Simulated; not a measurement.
Relaxation of Mn(tmeda)(tfac)2 (C₁₆H₂₄F₆MnN₂O₄) with UKS PBE-D4/def2-SVP.

```sh
$ dft run in.yaml --threads 4 --pin off --events-out ev --progress --plain --max-ram 46080MiB --backend cuda --devices 0, --max-vram 37GiB
```

```yaml
crystal:
  periodic: [false, false, false]
  atoms:
    - {symbol: Mn, position_ang: [0.163017, -0.043711, 0.161084]}
    - {symbol: N, position_ang: [0.345089, -0.220669, 2.469454]}
    - {symbol: C, position_ang: [-0.235877, 0.991449, 3.066974]}
    - {symbol: C, position_ang: [-0.384046, -1.412511, 2.926796]}
    - {symbol: C, position_ang: [1.792838, -0.330496, 2.732068]}
    - {symbol: C, position_ang: [2.620113, 0.588782, 1.831525]}
    - {symbol: N, position_ang: [2.441347, 0.281139, 0.401507]}
    - {symbol: C, position_ang: [3.122117, -0.957451, 0.000814]}
    - {symbol: C, position_ang: [2.872641, 1.399167, -0.453022]}
    - {symbol: H, position_ang: [-0.166519, 0.964893, 4.181345]}
    - {symbol: H, position_ang: [-1.299045, 1.066156, 2.770239]}
    - {symbol: H, position_ang: [0.268972, 1.896824, 2.684191]}
    - {symbol: H, position_ang: [-0.307164, -1.546242, 4.032956]}
    - {symbol: H, position_ang: [0.009665, -2.305809, 2.407430]}
    - {symbol: H, position_ang: [-1.451597, -1.305783, 2.652473]}
    - {symbol: H, position_ang: [2.085357, -1.386282, 2.561529]}
    - {symbol: H, position_ang: [2.026641, -0.107390, 3.802066]}
    - {symbol: H, position_ang: [3.696240, 0.523379, 2.128959]}
    - {symbol: H, position_ang: [2.311859, 1.642852, 1.983701]}
    - {symbol: H, position_ang: [4.229204, -0.873933, 0.125283]}
    - {symbol: H, position_ang: [2.891392, -1.165881, -1.060763]}
    - {symbol: H, position_ang: [2.751209, -1.817995, 0.587547]}
    - {symbol: H, position_ang: [3.965160, 1.601801, -0.342601]}
    - {symbol: H, position_ang: [2.656509, 1.146205, -1.508651]}
    - {symbol: H, position_ang: [2.291753, 2.304869, -0.200033]}
    - {symbol: O, position_ang: [-1.949836, -0.030565, 0.152149]}
    - {symbol: C, position_ang: [-2.638206, 0.821565, -0.500119]}
    - {symbol: C, position_ang: [-3.954857, 0.353182, -1.076734]}
    - {symbol: C, position_ang: [-2.214097, 2.160656, -0.756769]}
    - {symbol: C, position_ang: [-0.971670, 2.663813, -0.353263]}
    - {symbol: C, position_ang: [-0.629981, 4.135317, -0.647200]}
    - {symbol: F, position_ang: [-0.496521, 4.820442, 0.515496]}
    - {symbol: F, position_ang: [-1.563117, 4.770402, -1.390839]}
    - {symbol: F, position_ang: [0.550926, 4.223932, -1.305027]}
    - {symbol: O, position_ang: [-0.038659, 2.050268, 0.268116]}
    - {symbol: H, position_ang: [-4.375475, -0.456656, -0.451270]}
    - {symbol: H, position_ang: [-3.758251, -0.063416, -2.087916]}
    - {symbol: H, position_ang: [-4.687816, 1.174827, -1.188995]}
    - {symbol: H, position_ang: [-2.884000, 2.825016, -1.316008]}
    - {symbol: O, position_ang: [0.241595, -2.152523, 0.001020]}
    - {symbol: C, position_ang: [-0.354056, -2.800191, -0.925597]}
    - {symbol: C, position_ang: [-0.818515, -4.198747, -0.581832]}
    - {symbol: C, position_ang: [-0.624718, -2.277608, -2.220385]}
    - {symbol: C, position_ang: [-0.280924, -0.971575, -2.611771]}
    - {symbol: C, position_ang: [-0.778468, -0.465396, -3.979526]}
    - {symbol: F, position_ang: [-1.835950, 0.373172, -3.796205]}
    - {symbol: F, position_ang: [-1.193204, -1.459749, -4.799582]}
    - {symbol: F, position_ang: [0.179676, 0.227562, -4.622072]}
    - {symbol: O, position_ang: [0.350650, -0.096043, -1.936486]}
    - {symbol: H, position_ang: [-1.631557, -4.130769, 0.172210]}
    - {symbol: H, position_ang: [0.011662, -4.759608, -0.106558]}
    - {symbol: H, position_ang: [-1.192510, -4.761129, -1.457489]}
    - {symbol: H, position_ang: [-1.158985, -2.909542, -2.940221]}
basis:
  gaussian: {orbitals: def2-SVP, fitting: {mean_field: def2-universal-jkfit}}
magnetization: {spin_polarized: true, initial_magnetization: 1}
hamiltonian: {xc: pbe, dispersion: d4}
scf: {lower_state_search: "off"}
output: {orbitals: {seedname: orbitals}}
relax: {f_tol: 0.03, max_steps: 70}
```

It took 1.7 min on 4 threads of AMD EPYC 7R13 on a shared host and a share (37 GiB) of an NVIDIA H100 80GB HBM3.

Positions (Å) and forces (eV/Å) at steps 1, 2, 3, 4 of 21:

```xyz
53
step=1 energy=-75685.6933 eV
Mn    0.163   -0.044    0.161    0.304    0.289    0.121
N     0.345   -0.221    2.469   -0.208    0.111   -0.656
C    -0.236    0.991    3.067   -0.023    0.040    0.000
C    -0.384   -1.413    2.927   -0.044   -0.016   -0.047
C     1.793   -0.330    2.732    0.067   -0.005   -0.130
C     2.620    0.589    1.832   -0.138    0.003    0.085
N     2.441    0.281    0.402   -0.723   -0.224   -0.180
C     3.122   -0.957    0.001    0.007   -0.070   -0.018
C     2.873    1.399   -0.453   -0.055    0.023   -0.052
H    -0.167    0.965    4.181    0.005   -0.010   -0.014
H    -1.299    1.066    2.770    0.012   -0.010    0.001
H     0.269    1.897    2.684    0.002   -0.010   -0.008
H    -0.307   -1.546    4.033    0.023    0.009   -0.010
H     0.010   -2.306    2.407    0.003    0.013   -0.015
H    -1.452   -1.306    2.652    0.025    0.007   -0.003
H     2.085   -1.386    2.562   -0.005    0.010   -0.006
H     2.027   -0.107    3.802   -0.024    0.003   -0.010
H     3.696    0.523    2.129   -0.011   -0.005   -0.029
H     2.312    1.643    1.984   -0.005   -0.013   -0.007
H     4.229   -0.874    0.125   -0.017    0.019   -0.001
H     2.891   -1.166   -1.061   -0.004    0.011    0.012
H     2.751   -1.818    0.588   -0.009    0.017   -0.004
H     3.965    1.602   -0.343   -0.025   -0.019    0.027
H     2.657    1.146   -1.509   -0.007   -0.005    0.021
H     2.292    2.305   -0.200   -0.013   -0.014    0.001
O    -1.950   -0.031    0.152    0.988   -0.583   -0.245
C    -2.638    0.822   -0.500    0.089    0.373   -0.090
C    -3.955    0.353   -1.077   -0.034    0.011    0.146
C    -2.214    2.161   -0.757    0.003   -0.152   -0.108
C    -0.972    2.664   -0.353   -0.151    0.016   -0.061
C    -0.630    4.135   -0.647   -0.038   -0.074    0.123
F    -0.497    4.820    0.515    0.025    0.050    0.002
F    -1.563    4.770   -1.391    0.031   -0.040    0.019
F     0.551    4.224   -1.305   -0.012    0.010    0.005
O    -0.039    2.050    0.268    0.447   -0.896   -0.151
H    -4.375   -0.457   -0.451   -0.018   -0.009   -0.007
H    -3.758   -0.063   -2.088    0.030    0.000    0.018
H    -4.688    1.175   -1.189   -0.005   -0.006    0.009
H    -2.884    2.825   -1.316   -0.002   -0.001    0.004
O     0.242   -2.153    0.001   -0.161    0.816    0.443
C    -0.354   -2.800   -0.926   -0.042    0.058   -0.198
C    -0.819   -4.199   -0.582    0.121   -0.003    0.016
C    -0.625   -2.278   -2.220   -0.112    0.134    0.040
C    -0.281   -0.972   -2.612   -0.100   -0.322   -0.110
C    -0.778   -0.465   -3.980    0.175   -0.051    0.056
F    -1.836    0.373   -3.796    0.002   -0.013    0.002
F    -1.193   -1.460   -4.800   -0.017    0.004    0.009
F     0.180    0.228   -4.622    0.007    0.039   -0.039
O     0.351   -0.096   -1.936   -0.377    0.492    1.037
H    -1.632   -4.131    0.172    0.005    0.008   -0.004
H     0.012   -4.760   -0.107   -0.008   -0.028    0.006
H    -1.193   -4.761   -1.457    0.014    0.012    0.002
H    -1.159   -2.910   -2.940    0.002    0.000   -0.003
53
step=2 energy=-75686.3400 eV
Mn    0.219   -0.025    0.204   -0.642   -0.073   -0.689
N     0.304   -0.212    2.419   -0.026    0.132   -0.644
C    -0.264    0.997    3.034   -0.053    0.098    0.027
C    -0.418   -1.406    2.883   -0.109   -0.097    0.053
C     1.750   -0.333    2.690    0.181    0.030   -0.016
C     2.575    0.585    1.794   -0.010   -0.014    0.204
N     2.392    0.264    0.367   -0.673   -0.158   -0.020
C     3.091   -0.969   -0.021    0.047   -0.113   -0.036
C     2.827    1.384   -0.483    0.087    0.106   -0.134
H    -0.183    0.957    4.148   -0.015   -0.020   -0.050
H    -1.329    1.079    2.749   -0.011   -0.004    0.001
H     0.244    1.902    2.657   -0.003   -0.009   -0.016
H    -0.325   -1.538    3.988    0.015    0.053   -0.048
H    -0.024   -2.298    2.361   -0.031    0.049   -0.014
H    -1.488   -1.302    2.620    0.012   -0.001   -0.019
H     2.042   -1.389    2.522   -0.028    0.012   -0.011
H     1.979   -0.109    3.761   -0.037   -0.011   -0.020
H     3.652    0.520    2.088   -0.021    0.002   -0.038
H     2.267    1.639    1.943   -0.009   -0.018   -0.031
H     4.196   -0.868    0.111   -0.054    0.021   -0.020
H     2.870   -1.186   -1.083   -0.001    0.002   -0.008
H     2.727   -1.829    0.571   -0.015    0.015   -0.005
H     3.918    1.587   -0.357   -0.042   -0.049    0.014
H     2.622    1.133   -1.540   -0.018   -0.001    0.008
H     2.244    2.289   -0.230    0.000   -0.054   -0.023
O    -1.832   -0.139    0.041    0.986   -0.198   -0.022
C    -2.548    0.754   -0.536   -0.020    0.310    0.002
C    -3.908    0.325   -1.049    0.104   -0.057    0.034
C    -2.137    2.100   -0.766    0.091   -0.122    0.019
C    -0.901    2.618   -0.359   -0.363    0.188   -0.284
C    -0.593    4.102   -0.628   -0.075   -0.208    0.118
F    -0.464    4.781    0.538    0.039    0.052    0.039
F    -1.541    4.727   -1.361    0.023   -0.049    0.040
F     0.581    4.220   -1.294    0.046    0.047    0.001
O     0.062    2.011    0.228    0.517   -1.150    0.033
H    -4.318   -0.491   -0.424   -0.001   -0.013    0.007
H    -3.765   -0.073   -2.078   -0.024   -0.011    0.048
H    -4.632    1.161   -1.112    0.068   -0.033    0.046
H    -2.834    2.778   -1.278    0.053   -0.056    0.044
O     0.185   -2.086    0.097    0.009    1.033    0.417
C    -0.370   -2.738   -0.856   -0.075   -0.054   -0.432
C    -0.784   -4.163   -0.550    0.082    0.085    0.090
C    -0.638   -2.213   -2.151    0.003    0.051    0.124
C    -0.310   -0.905   -2.544   -0.178   -0.217   -0.091
C    -0.770   -0.432   -3.937    0.158   -0.005    0.211
F    -1.842    0.396   -3.790   -0.007    0.010   -0.060
F    -1.158   -1.443   -4.751    0.030    0.009    0.050
F     0.192    0.264   -4.572    0.034    0.038   -0.032
O     0.251    0.011   -1.849   -0.148    0.394    1.052
H    -1.612   -4.138    0.192    0.017   -0.023   -0.003
H     0.054   -4.713   -0.075    0.008   -0.016    0.007
H    -1.129   -4.718   -1.443    0.035    0.049    0.018
H    -1.124   -2.867   -2.889    0.044    0.046    0.057
53
step=3 energy=-75686.7674 eV
Mn    0.168   -0.031    0.150    0.097   -0.014    0.231
N     0.273   -0.201    2.345   -0.026    0.002    0.058
C    -0.282    1.002    2.992   -0.067    0.093   -0.046
C    -0.441   -1.390    2.843   -0.108   -0.103    0.095
C     1.715   -0.333    2.653    0.131    0.082   -0.023
C     2.538    0.579    1.761   -0.010   -0.061    0.144
N     2.320    0.246    0.337    0.078   -0.011   -0.033
C     3.050   -0.978   -0.037   -0.019   -0.097   -0.049
C     2.793    1.364   -0.504    0.105    0.099   -0.126
H    -0.188    0.941    4.104   -0.012   -0.017   -0.089
H    -1.351    1.092    2.725   -0.032    0.020   -0.015
H     0.230    1.910    2.627   -0.015    0.011   -0.035
H    -0.326   -1.501    3.950   -0.006    0.080   -0.082
H    -0.048   -2.288    2.333   -0.052    0.047    0.008
H    -1.514   -1.296    2.595   -0.028   -0.005   -0.023
H     2.009   -1.389    2.493   -0.042    0.004   -0.031
H     1.932   -0.106    3.727   -0.107   -0.016   -0.056
H     3.619    0.509    2.043   -0.055   -0.004   -0.110
H     2.239    1.636    1.912   -0.030   -0.011   -0.042
H     4.151   -0.852    0.103   -0.091    0.012   -0.020
H     2.846   -1.203   -1.100   -0.010   -0.027   -0.029
H     2.700   -1.839    0.559   -0.029   -0.011   -0.012
H     3.885    1.546   -0.354   -0.069   -0.086   -0.003
H     2.602    1.123   -1.565   -0.018   -0.002   -0.030
H     2.224    2.276   -0.254    0.023   -0.053   -0.052
O    -1.710   -0.206   -0.040   -0.591    0.205    0.349
C    -2.481    0.706   -0.541   -0.243    0.193   -0.293
C    -3.862    0.290   -1.017    0.247   -0.139    0.004
C    -2.091    2.053   -0.766   -0.008   -0.195    0.187
C    -0.848    2.551   -0.376   -0.020    0.484   -0.211
C    -0.557    4.046   -0.601    0.042   -0.325    0.035
F    -0.427    4.716    0.573    0.045   -0.038    0.081
F    -1.518    4.675   -1.316    0.000   -0.091    0.067
F     0.609    4.198   -1.277    0.103    0.040    0.033
O     0.134    1.892    0.149   -0.146   -0.005    0.084
H    -4.274   -0.527   -0.395    0.007   -0.043    0.034
H    -3.756   -0.095   -2.057   -0.028   -0.026    0.092
H    -4.581    1.135   -1.055    0.140   -0.065    0.092
H    -2.808    2.744   -1.237    0.094   -0.125    0.119
O     0.106   -1.956    0.162    0.240   -0.131   -0.127
C    -0.371   -2.666   -0.810   -0.312   -0.277   -0.234
C    -0.746   -4.109   -0.513    0.058    0.215    0.173
C    -0.638   -2.160   -2.106    0.210   -0.015    0.181
C    -0.341   -0.842   -2.475   -0.249   -0.023   -0.490
C    -0.749   -0.395   -3.892    0.018    0.095    0.419
F    -1.838    0.422   -3.795    0.006    0.070   -0.112
F    -1.106   -1.423   -4.702    0.105    0.028    0.133
F     0.220    0.300   -4.518    0.067    0.051    0.023
O     0.131    0.104   -1.727    0.283   -0.053   -0.458
H    -1.590   -4.120    0.213    0.064   -0.010    0.007
H     0.092   -4.660   -0.040    0.046    0.012    0.028
H    -1.071   -4.663   -1.417    0.081    0.112    0.037
H    -1.075   -2.833   -2.860    0.132    0.122    0.117
53
step=4 energy=-75686.9680 eV
Mn    0.196   -0.020    0.183   -0.434   -0.135   -0.382
N     0.199   -0.157    2.294    0.035    0.093    0.034
C    -0.348    1.084    2.878    0.030    0.076    0.158
C    -0.557   -1.314    2.811   -0.065   -0.082    0.106
C     1.639   -0.313    2.603    0.135   -0.043    0.107
C     2.496    0.549    1.688    0.098    0.065    0.138
N     2.284    0.193    0.269    0.070   -0.081    0.021
C     2.951   -1.073   -0.091    0.124   -0.057    0.053
C     2.783    1.272   -0.609    0.114    0.076   -0.058
H    -0.275    1.061    3.992   -0.021   -0.018   -0.072
H    -1.412    1.181    2.589    0.008   -0.008   -0.021
H     0.185    1.969    2.485   -0.030   -0.048    0.028
H    -0.465   -1.388    3.922   -0.006    0.042   -0.082
H    -0.178   -2.235    2.335   -0.027    0.048    0.019
H    -1.623   -1.201    2.537    0.021    0.026   -0.026
H     1.902   -1.382    2.470   -0.045    0.023   -0.007
H     1.849   -0.066    3.672   -0.004    0.010   -0.036
H     3.574    0.455    1.969   -0.035   -0.017    0.001
H     2.225    1.617    1.808    0.003   -0.030   -0.041
H     4.058   -0.988    0.036   -0.074    0.011   -0.022
H     2.729   -1.308   -1.149   -0.020    0.002    0.005
H     2.568   -1.908    0.524    0.011    0.052   -0.030
H     3.882    1.413   -0.474   -0.072   -0.038   -0.003
H     2.570    1.009   -1.662   -0.021   -0.017    0.025
H     2.247    2.209   -0.378    0.024   -0.042   -0.028
O    -1.707   -0.215    0.051    0.023    0.069    0.095
C    -2.480    0.688   -0.454   -0.259    0.141   -0.054
C    -3.861    0.238   -0.885    0.158    0.011   -0.045
C    -2.095    2.038   -0.665   -0.036   -0.129    0.088
C    -0.842    2.537   -0.300   -0.112    0.451   -0.151
C    -0.538    4.026   -0.495   -0.083   -0.269   -0.034
F    -0.400    4.669    0.694    0.045   -0.017    0.074
F    -1.500    4.671   -1.193    0.017   -0.010    0.044
F     0.629    4.187   -1.169    0.049    0.039    0.037
O     0.145    1.878    0.209    0.078    0.046   -0.079
H    -4.233   -0.585   -0.244    0.045    0.012    0.009
H    -3.784   -0.152   -1.926   -0.033   -0.004    0.068
H    -4.591    1.072   -0.894    0.043   -0.055    0.021
H    -2.824    2.732   -1.106    0.059   -0.061    0.041
O     0.184   -1.928    0.170    0.028   -0.014    0.088
C    -0.290   -2.633   -0.804   -0.029   -0.353   -0.314
C    -0.604   -4.084   -0.492   -0.011    0.153    0.037
C    -0.539   -2.126   -2.102    0.082   -0.058    0.128
C    -0.271   -0.800   -2.469   -0.126    0.021   -0.325
C    -0.651   -0.332   -3.880   -0.073   -0.035    0.255
F    -1.743    0.483   -3.809    0.077    0.000   -0.042
F    -0.982   -1.359   -4.701    0.044    0.010    0.020
F     0.334    0.368   -4.478    0.058    0.048    0.045
O     0.187    0.145   -1.716    0.010   -0.035    0.032
H    -1.446   -4.125    0.236    0.056   -0.017   -0.020
H     0.260   -4.593   -0.014    0.006    0.047   -0.012
H    -0.901   -4.650   -1.396    0.029    0.024    0.036
H    -0.936   -2.809   -2.868    0.037    0.075    0.076
```

Single mean-field runs in def2-SVP are fitted with def2-universal-jkfit. The charge 0 doublet is spin-contaminated (final ⟨S²⟩ up to 0.93, 0.75 for a pure state). At PBE-D4/def2-SVP a sextet of charge 0 lies 0.12 eV below the doublet, each at its own geometry.
